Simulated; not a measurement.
Computed with an electronic-structure code on PBE0-D4/def2-TZVP structures; ΔE is electronic, products minus reactants. CCSD(T)/CBS adds triple-zeta CCSD(T) − MP2 to the extrapolated MP2 energy (def2 sets, frozen cores). This one scheme is used for every species. DFT in def2-TZVPP. HSE06 is defined as in plane-wave codes. def2 core potentials past Kr. For I outer-core shells are correlated without core-valence functions, which leaves a few kJ/mol of doubt a bond.

Consider the cleavage of the B–Si bond: `CB(F)[SiH3]` + HI → `CB(F)I` + SiH₄.

| species | HSE06-D4 energy (Eh) |
| --- | --- |
| `CB(F)[SiH3]` | -455.70400 |
| HI | -298.31659 |
| `CB(F)I` | -462.30529 |
| SiH₄ | -291.75035 |

Task: Work out ΔE.

Result: ΔE = (-462.30529) + (-291.75035) − (-455.70400) − (-298.31659) = -0.03505 Eh = -92.0 kJ/mol. CCSD(T)/CBS gives -98.0 kJ/mol.

Largest T1 diagnostic among the species: 0.013.

From BLYP to BHLYP (50 % exact exchange), in def2-TZVPP and without D4, ΔE moves by −5.6 kJ/mol. Leaving LDA and LC-ωPBE aside and taking each functional with its dispersion term where it has one, the values, not all of them listed here, spread over 10.6 kJ/mol, from PBE-QIDH to PBE-D4.

Wall-clock times of runs on species here (2 to 10 atoms): PBE-D4/def2-TZVPP single point (4 runs), 0.4 to 3.3 s each; LC-wPBE/def2-TZVPP single point, 2.8 s; HSE06-D4/def2-TZVPP single point, 3.8 s; PBE0-D4/def2-TZVP vibrational analysis (4 runs), 3.6 s to 2.4 min each. They ran on 2 threads (processor not recorded). The program was a development build.
